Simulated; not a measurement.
Gas-phase electronic energies from the program, PBE0-D4/def2-TZVP geometries. CCSD(T)/CBS is the MP2 limit (def2-TZVPP, def2-QZVPP) plus CCSD(T) − MP2 in def2-TZVPP, frozen cores. This one scheme is used for every species. DFT in def2-TZVPP. B3LYP here is the variant with VWN-RPA as its local correlation; programs differ in this. One conformer a species, not always the lowest.

Reaction (silylene formation by 1,1-elimination): `NC(O)(F)[SiH2]O` → `NC(O)(O)F` + `[SiH2]`

`NC(O)(F)[SiH2]O`:

```xyz
12

N     0.898   -1.584   -0.410
C     0.638   -0.201   -0.256
O     1.458    0.369    0.713
F     0.959    0.404   -1.477
Si   -1.211    0.163    0.080
O    -1.280    1.719    0.636
H     0.709   -2.074    0.454
H     1.875   -1.725   -0.651
H     1.140    1.261    0.901
H    -1.683   -0.729    1.167
H    -2.011   -0.008   -1.157
H    -1.492    2.404    0.001
```

`NC(O)(O)F`:

```xyz
9

N     0.972   -0.604   -0.382
C    -0.104    0.105    0.206
O    -1.282   -0.591    0.181
O    -0.307    1.320   -0.400
F     0.252    0.321    1.525
H     0.713   -0.898   -1.315
H     1.195   -1.420    0.173
H    -1.987    0.007    0.454
H     0.548    1.762   -0.442
```

`[SiH2]`:

Cartesian coordinates in Å:
```
Si -0.231 -0.600 0.304
H -0.804 0.805 0.143
H 1.035 -0.204 -0.448
```

(1) Is it downhill or uphill in electronic energy at CCSD(T)/CBS, and by how much? (Best estimate.)

(2) What do these levels give: PBE-D4, r2SCAN-D4, B3LYP-D4, ωB97M-V, PBE, B3LYP, SCS-MP2/def2-TZVPP, CCSD/def2-TZVPP, HF/def2-QZVPP, SCS-MP2/def2-QZVPP, MP2/CBS(def2), CCSD/CBS(def2)? (An estimate is asked.)

Largest T1 diagnostic among the species: 0.014.

## Answers

(1) The calculation gave: Uphill: ΔE = +313.8 kJ/mol.

(2) The calculation gave: PBE-D4 310.8, r2SCAN-D4 326.8, B3LYP-D4 310.3, ωB97M-V 304.3, PBE 301.7, B3LYP 295.7, SCS-MP2/def2-TZVPP 313.0, CCSD/def2-TZVPP 294.7, HF/def2-QZVPP 280.9, SCS-MP2/def2-QZVPP 322.0, MP2/CBS(def2) 339.3, CCSD/CBS(def2) 308.7 kJ/mol.

The D4 term adds +14.6 kJ/mol with B3LYP and +8.0 kJ/mol with PBE0; it sums over pairs of atoms, weighted by their polarisabilities, and B3LYP, whose exchange is more repulsive, gets the larger term. In def2-TZVPP, CCSD(T) changes the Hartree–Fock value by +21.5 kJ/mol (the triples alone add +5.1 kJ/mol) and MP2 changes it by +47.0 kJ/mol.

Wall-clock times of runs on species here (3 to 12 atoms): CCSD(T)/def2-QZVPP single point, 2.1 s on 2 threads; PBE0-D4/def2-TZVPP single point (3 runs), 0.25 to 8 s each on 2 to 4 threads; r2SCAN-D4/def2-TZVPP single point (3 runs), 0.55 to 9.5 s each on 2 to 4 threads; wB97M-V/def2-TZVPP single point (3 runs), 0.85 to 23 s each on 2 to 4 threads; MP2/def2-QZVPP single point (2 runs), 20 to 59 s each on 2 to 4 threads; CCSD(T)/def2-TZVPP single point (3 runs), 0.35 s to 7.6 min each on 2 to 4 threads. They ran on AMD EPYC 7B13 or Intel Xeon at 2.5 GHz (where recorded). Some hosts were shared, so the times are rough. The program was a development build.
